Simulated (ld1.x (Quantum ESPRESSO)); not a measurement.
**Building the TM potential for Cm (Z = 96) (LDA (PZ), fully relativistic).**

ld1.x (Quantum ESPRESSO) 7.5 was run on this input:

```
&input
   title='Cm', zed=96., rel=2, dft='PZ', iswitch=3,
   config='[Rn] 5f7 6d1 7s0.5 7p0', rel_dist='average',
   nld=7, rlderiv=3.75, eminld=-7.0, emaxld=5.0, deld=0.02
 /
 &inputp
   pseudotype=2, tm=.true., lloc=0,
   nlcc=.true., rcore=0.60,
   file_pseudopw='Cm.UPF', file_wfcaegen='ae.wfc', file_wfcncgen='nc.wfc', file_beta='beta', file_chi='chi'
 /
4
6P  2  1   6.00   0.00  2.20  2.20  0.0
6D  3  2   1.00   0.00  3.45  3.45  0.0
5F  4  3   7.00   0.00  1.15  1.15  0.0
6S  1  0   2.00   0.00  1.40  1.40  0.0
 &test
   configts(1)='5f7 6s2 6p6 6d1 7s0.5 7p0'
 /
```

Command:

```bash
ld1.x < Cm.in > Cm.out
```

Resulting log (shortened: banner, matrices, multipoles, cross overlaps and the repeated all-electron block are left out):

```
Program LD1 v.7.5
     --------------------------- All-electron run ----------------------------

     Cm
     dirac relativistic calculation

     atomic number is 96.00
     dft =PZ   lsd =0 sic =0 latt =0  beta=0.20 tr2=1.0E-14
     Exchange-correlation= PZ
                           (   1   1   0   0   0   0   0)
     mesh =1295 r(mesh) = 100.54967 a.u. xmin = -7.00 dx = 0.01250
     1 Ry =  13.60569312 eV, c = 137.03599908

     n l j   nl                  e(Ry)          e(Ha)          e(eV)
     Spin orbit split results
     1 0 0.5 1S 1( 2.00)     -9448.9353     -4724.4676   -128559.3140
     2 0 0.5 2S 1( 2.00)     -1794.5765      -897.2882    -24416.4570
     2 1 0.5 2P 1( 2.00)     -1732.5743      -866.2872    -23572.8745
     2 1 1.5 2P 1( 4.00)     -1384.2134      -692.1067    -18833.1831
     3 0 0.5 3S 1( 2.00)      -459.8651      -229.9325     -6256.7831
     3 1 0.5 3P 1( 2.00)      -431.7406      -215.8703     -5874.1301
     3 1 1.5 3P 1( 4.00)      -350.5733      -175.2867     -4769.7930
     4 0 0.5 4S 1( 2.00)      -120.7455       -60.3728     -1642.8264
     4 1 0.5 4P 1( 2.00)      -107.9410       -53.9705     -1468.6123
     4 1 1.5 4P 1( 4.00)       -86.3048       -43.1524     -1174.2363
     3 2 1.5 3D 1( 4.00)      -306.8856      -153.4428     -4175.3908
     3 2 2.5 3D 1( 6.00)      -290.8354      -145.4177     -3957.0168
     5 0 0.5 5S 1( 2.00)       -28.1233       -14.0617      -382.6374
     5 1 0.5 5P 1( 2.00)       -22.9851       -11.4925      -312.7278
     5 1 1.5 5P 1( 4.00)       -17.5596        -8.7798      -238.9111
     4 2 1.5 4D 1( 4.00)       -66.1833       -33.0917      -900.4697
     4 2 2.5 4D 1( 6.00)       -62.2677       -31.1338      -847.1948
     6 0 0.5 6S 1( 2.00)        -4.8568        -2.4284       -66.0796
     5 2 1.5 5D 1( 4.00)       -10.0776        -5.0388      -137.1123
     5 2 2.5 5D 1( 6.00)        -9.2687        -4.6343      -126.1069
     4 3 2.5 4F 1( 6.00)       -35.7462       -17.8731      -486.3522
     4 3 3.5 4F 1( 8.00)       -34.6887       -17.3444      -471.9641
     6 1 0.5 6P 1( 2.00)        -3.3353        -1.6677       -45.3791
     6 1 1.5 6P 1( 4.00)        -2.4523        -1.2261       -33.3652
     5 3 2.5 5F 1( 3.00)        -1.2973        -0.6487       -17.6507
     5 3 3.5 5F 1( 4.00)        -1.1940        -0.5970       -16.2449
     6 2 1.5 6D 1( 0.40)        -0.8702        -0.4351       -11.8399
     6 2 2.5 6D 1( 0.60)        -0.8142        -0.4071       -11.0779
     7 0 0.5 7S 1( 0.50)        -0.9655        -0.4827       -13.1362
     7 1 0.5 7P 1( 0.00)        -0.6734        -0.3367        -9.1617
     7 1 1.5 7P 1( 0.00)        -0.5695        -0.2847        -7.7480
     Averaged results
     1 0     1S 1( 2.00)     -9448.9353     -4724.4676   -128559.3140
     2 0     2S 1( 2.00)     -1794.5765      -897.2882    -24416.4570
     2 1     2P 1( 6.00)     -1500.3337      -750.1669    -20413.0802
     3 0     3S 1( 2.00)      -459.8651      -229.9325     -6256.7831
     3 1     3P 1( 6.00)      -377.6291      -188.8145     -5137.9054
     4 0     4S 1( 2.00)      -120.7455       -60.3728     -1642.8264
     4 1     4P 1( 6.00)       -93.5169       -46.7584     -1272.3616
     3 2     3D 1(10.00)      -297.2554      -148.6277     -4044.3664
     5 0     5S 1( 2.00)       -28.1233       -14.0617      -382.6374
     5 1     5P 1( 6.00)       -19.3681        -9.6841      -263.5167
     4 2     4D 1(10.00)       -63.8339       -31.9170      -868.5048
     6 0     6S 1( 2.00)        -4.8568        -2.4284       -66.0796
     5 2     5D 1(10.00)        -9.5922        -4.7961      -130.5090
     4 3     4F 1(14.00)       -35.1419       -17.5710      -478.1304
     6 1     6P 1( 6.00)        -2.7466        -1.3733       -37.3699
     5 3     5F 1( 7.00)        -1.2383        -0.6191       -16.8474
     6 2     6D 1( 1.00)        -0.8366        -0.4183       -11.3827
     7 0     7S 1( 0.50)        -0.9655        -0.4827       -13.1362
     7 1     7P 1( 0.00)        -0.6041        -0.3021        -8.2192

     final scf error:  5.4E-15 reached in  27 iterations

     Etot =  -62700.864057 Ry,  -31350.432029 Ha, -853088.714909 eV

     Ekin =   78937.927406 Ry,   39468.963703 Ha, 1074005.216052 eV
     Encl = -163779.777217 Ry,  -81889.888608 Ha,-2228337.388566 eV
     Eh   =   23146.364223 Ry,   11573.182111 Ha,  314922.328528 eV
     Exc  =   -1005.378469 Ry,    -502.689235 Ha,  -13678.870922 eV

     normalization and overlap integrals

     s(1S/1S) =  1.000000  <r> =   0.0128  <r2> =    0.0002  r(max) =   0.0075
     s(2S/2S) =  1.000000  <r> =   0.0528  <r2> =    0.0034  r(max) =   0.0450
     s(2P/2P) =  1.000000  <r> =   0.0425  <r2> =    0.0023  r(max) =   0.0325
     s(2P/2P) =  1.000000  <r> =   0.0533  <r2> =    0.0035  r(max) =   0.0417
     s(3S/3S) =  1.000000  <r> =   0.1379  <r2> =    0.0219  r(max) =   0.1285
     s(3P/3P) =  1.000000  <r> =   0.1292  <r2> =    0.0196  r(max) =   0.1192
     s(3P/3P) =  1.000000  <r> =   0.1486  <r2> =    0.0257  r(max) =   0.1368
     s(4S/4S) =  1.000000  <r> =   0.2986  <r2> =    0.1008  r(max) =   0.2860
     s(4P/4P) =  1.000000  <r> =   0.2962  <r2> =    0.1000  r(max) =   0.2824
     s(4P/4P) =  1.000000  <r> =   0.3340  <r2> =    0.1267  r(max) =   0.3161
     s(3D/3D) =  1.000000  <r> =   0.1278  <r2> =    0.0192  r(max) =   0.1052
     s(3D/3D) =  1.000000  <r> =   0.1334  <r2> =    0.0208  r(max) =   0.1106
     s(5S/5S) =  1.000000  <r> =   0.6131  <r2> =    0.4205  r(max) =   0.5831
     s(5P/5P) =  1.000000  <r> =   0.6345  <r2> =    0.4524  r(max) =   0.5979
     s(5P/5P) =  1.000000  <r> =   0.7148  <r2> =    0.5736  r(max) =   0.6691
     s(4D/4D) =  1.000000  <r> =   0.3289  <r2> =    0.1246  r(max) =   0.3044
     s(4D/4D) =  1.000000  <r> =   0.3399  <r2> =    0.1329  r(max) =   0.3121
     s(6S/6S) =  1.000000  <r> =   1.3454  <r2> =    2.0229  r(max) =   1.2345
     s(5D/5D) =  1.000000  <r> =   0.7894  <r2> =    0.7078  r(max) =   0.7212
     s(5D/5D) =  1.000000  <r> =   0.8172  <r2> =    0.7586  r(max) =   0.7395
     s(4F/4F) =  1.000000  <r> =   0.3251  <r2> =    0.1233  r(max) =   0.2653
     s(4F/4F) =  1.000000  <r> =   0.3304  <r2> =    0.1272  r(max) =   0.2686
     s(6P/6P) =  1.000000  <r> =   1.4984  <r2> =    2.5252  r(max) =   1.3306
     s(6P/6P) =  1.000000  <r> =   1.7497  <r2> =    3.4484  r(max) =   1.5460
     s(5F/5F) =  1.000000  <r> =   1.2071  <r2> =    1.7855  r(max) =   0.9145
     s(5F/5F) =  1.000000  <r> =   1.2452  <r2> =    1.9095  r(max) =   0.9260
     s(6D/6D) =  1.000000  <r> =   2.6231  <r2> =    7.9668  r(max) =   2.1131
     s(6D/6D) =  1.000000  <r> =   2.7580  <r2> =    8.8011  r(max) =   2.2214
     s(7S/7S) =  1.000000  <r> =   3.3942  <r2> =   12.8502  r(max) =   3.0363
     s(7P/7P) =  1.000000  <r> =   4.0635  <r2> =   18.4582  r(max) =   3.6170
     s(7P/7P) =  1.000000  <r> =   4.6160  <r2> =   23.7776  r(max) =   4.1502

     ------------------------ End of All-electron run ------------------------

     --------------------- Generating NC pseudopotential ---------------------

      Generating local pot.: lloc=0, matching radius rcloc =   1.4000

      Computing core charge for nlcc:

       r > 0.61 : true rho core
       r < 0.61 : rho core = a sin(br)/r    a=  80.60  b=   3.59

      Integrated core pseudo-charge :  27.24

     Fully relativistic calculation: |psi|^2

     Wfc 6P LC norm =  0.99971627 SC norm =  0.00028372 missing  0.00000000

     Wfc 6P LC norm =  0.99979269 SC norm =  0.00020726 missing  0.00000005

     Wfc 6D LC norm =  0.99991309 SC norm =  0.00008685 missing  0.00000005

     Wfc 6D LC norm =  0.99992230 SC norm =  0.00007606 missing  0.00000164

     Wfc 5F LC norm =  0.99957746 SC norm =  0.00042253 missing  0.00000000

     Wfc 5F LC norm =  0.99959837 SC norm =  0.00040158 missing  0.00000006

      Wfc   6P  rcut= 2.194  Using Troullier-Martins method

      Wfc   6P  rcut= 2.194  Using Troullier-Martins method

      Wfc   6D  rcut= 3.441  Using Troullier-Martins method

      Wfc   6D  rcut= 3.441  Using Troullier-Martins method

      Wfc   5F  rcut= 1.145  Using Troullier-Martins method

      Wfc   5F  rcut= 1.145  Using Troullier-Martins method

     ------------------- End of pseudopotential generation -------------------

     Computing logarithmic derivative in   3.73191
     Computing logarithmic derivative in   3.73191
     Computing the partial wave expansion
       no projector for channel:   0
     R is outside the sphere for l=    1 j= 0.50
     R is outside the sphere for l=    1 j= 1.50
     R is outside the sphere for l=    2 j= 1.50
     R is outside the sphere for l=    2 j= 2.50
     R is outside the sphere for l=    3 j= 2.50
     R is outside the sphere for l=    3 j= 3.50

     ---------------------- Testing the pseudopotential ----------------------

     Cm
     dirac relativistic calculation

     atomic number is 96.00   valence charge is 18.00
     dft =PZ   lsd =0 sic =0 latt =0  beta=0.20 tr2=1.0E-14
     mesh =1295 r(mesh) = 100.54967 xmin = -7.00 dx = 0.01250

     n l  j  nl             e AE (Ry)       e PS (Ry)    De AE-PS (Ry)
     4 3 2.5 5F   1( 3.00)       -1.29731       -1.29702       -0.00029
     4 3 3.5 5F   1( 4.00)       -1.19398       -1.19400        0.00002
     1 0 0.5 6S   1( 2.00)       -4.85676       -4.85681        0.00005
     2 1 0.5 6P   1( 2.00)       -3.33530       -3.33530       -0.00000
     2 1 1.5 6P   1( 4.00)       -2.45230       -2.45231        0.00001
     3 2 1.5 6D   1( 0.40)       -0.87022       -0.87022       -0.00000
     3 2 2.5 6D   1( 0.60)       -0.81421       -0.81421        0.00000
     2 0 0.5 7S   1( 0.50)       -0.96549       -0.97276        0.00727  !
     3 1 0.5 7P   1( 0.00)       -0.67337       -0.67879        0.00542  !
     3 1 1.5 7P   1( 0.00)       -0.56947       -0.57319        0.00373

     eps = 4.3E-15  iter = 10

     Etot =  -62700.864057 Ry,  -31350.432029 Ha, -853088.714909 eV
     Etotps =  -273.403856 Ry,    -136.701928 Ha,   -3719.848967 eV

     Ekin =     124.717143 Ry,      62.358572 Ha,    1696.863180 eV
     Encl =    -372.766098 Ry,    -186.383049 Ha,   -5071.741134 eV
     Ehrt =     160.336587 Ry,      80.168293 Ha,    2181.490398 eV
     Ecxc =    -108.720837 Ry,     -54.360419 Ha,   -1479.222349 eV
     (Ecc =     -80.429707 Ry,     -40.214854 Ha,   -1094.301914 eV)
     Epseu=     -76.970651 Ry,     -38.485326 Ha,   -1047.239062 eV

     ---------------------- End of pseudopotential test ----------------------
```

A Bessel basis up to 400 Ry misses an occupied level by 0.86 Ry, so cutoffs and ghosts were not judged. ld1.x takes every shell without a wave as core, so the model core holds the 7s electrons as well and exchange and correlation see them twice. This cancels in the reference configuration, but the file is broken for other ones, and its errors say nothing about a proper core correction.

Generation and configuration tests took about 4.4 s on one core of a shared server CPU.

Transferability test of the new file with ld1.x, input:

```
&input
   title='Cm', zed=96., rel=2, dft='PZ', iswitch=2,
   config='[Rn] 5f7 6d1 7s0.5 7p0', rel_dist='average'
 /
 &test
   file_pseudo='Cm.UPF', nconf=8,
   configts(1)='5f7 6s2 6p6 6d1 7s0.5 7p0',
   configts(2)='5f7 6s2 6p6 6d1 7s2 7p0',
   configts(3)='5f7 6s2 6p6 6d1 7s1 7p0',
   configts(4)='5f7 6s2 6p6 6d1 7s0 7p0',
   configts(5)='5f7 6s2 6p6 6d2 7s1 7p0',
   configts(6)='5f7 6s2 6p6 6d1.5 7s1.5 7p0',
   configts(7)='5f6 6s2 6p6 6d1 7s2 7p0',
   configts(8)='5f7 6s2 6p6 6d0 7s2 7p0'
 /
```

```bash
ld1.x < Cm.test.in > Cm.test.out
```

Pseudopotential blocks of its output, shortened (energy terms left out):

```
     ---------------------- Testing the pseudopotential ----------------------

     n l  j  nl             e AE (Ry)       e PS (Ry)    De AE-PS (Ry)
     4 3 2.5 5F   1( 3.00)       -1.29731       -1.29702       -0.00029
     4 3 3.5 5F   1( 4.00)       -1.19398       -1.19400        0.00002
     1 0 0.5 6S   1( 2.00)       -4.85676       -4.85681        0.00005
     2 1 0.5 6P   1( 2.00)       -3.33530       -3.33530       -0.00000
     2 1 1.5 6P   1( 4.00)       -2.45230       -2.45231        0.00001
     3 2 1.5 6D   1( 0.40)       -0.87022       -0.87022       -0.00000
     3 2 2.5 6D   1( 0.60)       -0.81421       -0.81421        0.00000
     2 0 0.5 7S   1( 0.50)       -0.96549       -0.97276        0.00727  !
     3 1 0.5 7P   1( 0.00)       -0.67337       -0.67879        0.00542  !
     3 1 1.5 7P   1( 0.00)       -0.56947       -0.57319        0.00373

     eps = 4.3E-15  iter = 10

     Etot =  -62700.864057 Ry,  -31350.432029 Ha, -853088.714909 eV
     Etotps =  -273.403856 Ry,    -136.701928 Ha,   -3719.848967 eV

     ---------------------- End of pseudopotential test ----------------------

          ---------------------- Testing the pseudopotential ----------------------

     n l  j  nl             e AE (Ry)       e PS (Ry)    De AE-PS (Ry)
     4 3 2.5 5F   1( 3.00)       -0.55422       -0.54306       -0.01116  !
     4 3 3.5 5F   1( 4.00)       -0.45144       -0.44069       -0.01074  !
     1 0 0.5 6S   1( 2.00)       -4.11110       -4.10120       -0.00989  !
     2 1 0.5 6P   1( 2.00)       -2.59041       -2.58082       -0.00959  !
     2 1 1.5 6P   1( 4.00)       -1.71124       -1.70217       -0.00907  !
     3 2 1.5 6D   1( 0.40)       -0.18807       -0.17761       -0.01046  !
     3 2 2.5 6D   1( 0.60)       -0.14538       -0.13462       -0.01075  !
     2 0 0.5 7S   1( 2.00)       -0.34658       -0.33929       -0.00729  !
     3 1 0.5 7P   1( 0.00)       -0.12746       -0.11804       -0.00942  !
     3 1 1.5 7P   1( 0.00)       -0.07611       -0.06700       -0.00911  !

     eps = 9.4E-15  iter = 17

     Etot =  -62701.835570 Ry,  -31350.917785 Ha, -853101.933016 eV
     Etotps =  -274.373382 Ry,    -137.186691 Ha,   -3733.040038 eV
     dEtot_ae =      -0.971513 Ry
     dEtot_ps =      -0.969526 Ry,   Delta E=      -0.001987 Ry

     ---------------------- End of pseudopotential test ----------------------

          ---------------------- Testing the pseudopotential ----------------------

     n l  j  nl             e AE (Ry)       e PS (Ry)    De AE-PS (Ry)
     4 3 2.5 5F   1( 3.00)       -1.03078       -1.02597       -0.00481
     4 3 3.5 5F   1( 4.00)       -0.92770       -0.92323       -0.00447
     1 0 0.5 6S   1( 2.00)       -4.58914       -4.58501       -0.00413
     2 1 0.5 6P   1( 2.00)       -3.06819       -3.06417       -0.00403
     2 1 1.5 6P   1( 4.00)       -2.18716       -2.18334       -0.00383
     3 2 1.5 6D   1( 0.40)       -0.62735       -0.62276       -0.00459
     3 2 2.5 6D   1( 0.60)       -0.57578       -0.57099       -0.00479
     2 0 0.5 7S   1( 1.00)       -0.74869       -0.74929        0.00060
     3 1 0.5 7P   1( 0.00)       -0.48046       -0.47835       -0.00211
     3 1 1.5 7P   1( 0.00)       -0.39385       -0.39010       -0.00375

     eps = 2.3E-15  iter =  9

     Etot =  -62701.292304 Ry,  -31350.646152 Ha, -853094.541507 eV
     Etotps =  -273.833968 Ry,    -136.916984 Ha,   -3725.700933 eV
     dEtot_ae =      -0.428247 Ry
     dEtot_ps =      -0.430112 Ry,   Delta E=       0.001864 Ry

     ---------------------- End of pseudopotential test ----------------------

          ---------------------- Testing the pseudopotential ----------------------

     n l  j  nl             e AE (Ry)       e PS (Ry)    De AE-PS (Ry)
     4 3 2.5 5F   1( 3.00)       -1.57872       -1.58388        0.00516  !
     4 3 3.5 5F   1( 4.00)       -1.47509       -1.48052        0.00544  !
     1 0 0.5 6S   1( 2.00)       -5.13952       -5.14456        0.00504  !
     2 1 0.5 6P   1( 2.00)       -3.61725       -3.62205        0.00479
     2 1 1.5 6P   1( 4.00)       -2.73150       -2.73610        0.00459
     3 2 1.5 6D   1( 0.40)       -1.12402       -1.13029        0.00627  !
     3 2 2.5 6D   1( 0.60)       -1.06327       -1.06996        0.00670  !
     2 0 0.5 7S   1( 0.00)       -1.18685       -1.20460        0.01776  !
     3 1 0.5 7P   1( 0.00)       -0.86947       -0.88799        0.01852  !
     3 1 1.5 7P   1( 0.00)       -0.74722       -0.76536        0.01814  !

     eps = 4.1E-15  iter = 13

     Etot =  -62700.326011 Ry,  -31350.163005 Ha, -853081.394415 eV
     Etotps =  -272.859805 Ry,    -136.429903 Ha,   -3712.446777 eV
     dEtot_ae =       0.538046 Ry
     dEtot_ps =       0.544051 Ry,   Delta E=      -0.006005 Ry

     ---------------------- End of pseudopotential test ----------------------

          ---------------------- Testing the pseudopotential ----------------------

     n l  j  nl             e AE (Ry)       e PS (Ry)    De AE-PS (Ry)
     4 3 2.5 5F   1( 3.00)       -0.50035       -0.49495       -0.00540  !
     4 3 3.5 5F   1( 4.00)       -0.39786       -0.39262       -0.00524  !
     1 0 0.5 6S   1( 2.00)       -4.05441       -4.04790       -0.00650  !
     2 1 0.5 6P   1( 2.00)       -2.53539       -2.52940       -0.00599  !
     2 1 1.5 6P   1( 4.00)       -1.66038       -1.65381       -0.00657  !
     3 2 1.5 6D   1( 0.80)       -0.15912       -0.15037       -0.00875  !
     3 2 2.5 6D   1( 1.20)       -0.12003       -0.11093       -0.00910  !
     2 0 0.5 7S   1( 1.00)       -0.32936       -0.32376       -0.00560  !
     3 1 0.5 7P   1( 0.00)       -0.12015       -0.11216       -0.00798  !
     3 1 1.5 7P   1( 0.00)       -0.07399       -0.06618       -0.00781  !

     eps = 5.1E-15  iter = 15

     Etot =  -62701.646363 Ry,  -31350.823182 Ha, -853099.358724 eV
     Etotps =  -274.180802 Ry,    -137.090401 Ha,   -3730.419847 eV
     dEtot_ae =      -0.782306 Ry
     dEtot_ps =      -0.776945 Ry,   Delta E=      -0.005361 Ry

     ---------------------- End of pseudopotential test ----------------------

          ---------------------- Testing the pseudopotential ----------------------

     n l  j  nl             e AE (Ry)       e PS (Ry)    De AE-PS (Ry)
     4 3 2.5 5F   1( 3.00)       -0.52510       -0.51687       -0.00823  !
     4 3 3.5 5F   1( 4.00)       -0.42247       -0.41453       -0.00794  !
     1 0 0.5 6S   1( 2.00)       -4.08053       -4.07233       -0.00820  !
     2 1 0.5 6P   1( 2.00)       -2.56073       -2.55295       -0.00778  !
     2 1 1.5 6P   1( 4.00)       -1.68377       -1.67593       -0.00783  !
     3 2 1.5 6D   1( 0.60)       -0.17210       -0.16246       -0.00964  !
     3 2 2.5 6D   1( 0.90)       -0.13128       -0.12133       -0.00996  !
     2 0 0.5 7S   1( 1.50)       -0.33698       -0.33050       -0.00648  !
     3 1 0.5 7P   1( 0.00)       -0.12306       -0.11435       -0.00872  !
     3 1 1.5 7P   1( 0.00)       -0.07444       -0.06598       -0.00846  !

     eps = 7.1E-15  iter = 16

     Etot =  -62701.742154 Ry,  -31350.871077 Ha, -853100.662022 eV
     Etotps =  -274.278281 Ry,    -137.139141 Ha,   -3731.746123 eV
     dEtot_ae =      -0.878097 Ry
     dEtot_ps =      -0.874425 Ry,   Delta E=      -0.003672 Ry

     ---------------------- End of pseudopotential test ----------------------

          ---------------------- Testing the pseudopotential ----------------------

     n l  j  nl             e AE (Ry)       e PS (Ry)    De AE-PS (Ry)
     4 3 2.5 5F   1( 2.57)       -1.42806       -1.42243       -0.00563  !
     4 3 3.5 5F   1( 3.43)       -1.31779       -1.31192       -0.00587  !
     1 0 0.5 6S   1( 2.00)       -4.94622       -4.93292       -0.01330  !
     2 1 0.5 6P   1( 2.00)       -3.39159       -3.38495       -0.00665  !
     2 1 1.5 6P   1( 4.00)       -2.45918       -2.44845       -0.01072  !
     3 2 1.5 6D   1( 0.40)       -0.78391       -0.77080       -0.01311  !
     3 2 2.5 6D   1( 0.60)       -0.71877       -0.70591       -0.01286  !
     2 0 0.5 7S   1( 2.00)       -0.83843       -0.83706       -0.00137
     3 1 0.5 7P   1( 0.00)       -0.54111       -0.53728       -0.00382
     3 1 1.5 7P   1( 0.00)       -0.43894       -0.43365       -0.00530  !

     eps = 9.8E-15  iter = 13

     Etot =  -62700.921081 Ry,  -31350.460540 Ha, -853089.490755 eV
     Etotps =  -273.467432 Ry,    -136.733716 Ha,   -3720.713954 eV
     dEtot_ae =      -0.057024 Ry
     dEtot_ps =      -0.063575 Ry,   Delta E=       0.006552 Ry

     ---------------------- End of pseudopotential test ----------------------

          ---------------------- Testing the pseudopotential ----------------------

     n l  j  nl             e AE (Ry)       e PS (Ry)    De AE-PS (Ry)
     4 3 2.5 5F   1( 3.00)       -1.12872       -1.11615       -0.01257  !
     4 3 3.5 5F   1( 4.00)       -1.02517       -1.01330       -0.01188  !
     1 0 0.5 6S   1( 2.00)       -4.69040       -4.68192       -0.00848  !
     2 1 0.5 6P   1( 2.00)       -3.16648       -3.15788       -0.00859  !
     2 1 1.5 6P   1( 4.00)       -2.27871       -2.27186       -0.00685  !
     3 2 1.5 6D   1( 0.00)       -0.69119       -0.68436       -0.00683  !
     3 2 2.5 6D   1( 0.00)       -0.63568       -0.62871       -0.00697  !
     2 0 0.5 7S   1( 2.00)       -0.79178       -0.78981       -0.00196
     3 1 0.5 7P   1( 0.00)       -0.51217       -0.50751       -0.00467
     3 1 1.5 7P   1( 0.00)       -0.41866       -0.41252       -0.00614  !

     eps = 6.2E-15  iter = 10

     Etot =  -62701.435685 Ry,  -31350.717843 Ha, -853096.492308 eV
     Etotps =  -273.982471 Ry,    -136.991236 Ha,   -3727.721426 eV
     dEtot_ae =      -0.571628 Ry
     dEtot_ps =      -0.578615 Ry,   Delta E=       0.006987 Ry

     ---------------------- End of pseudopotential test ----------------------
```
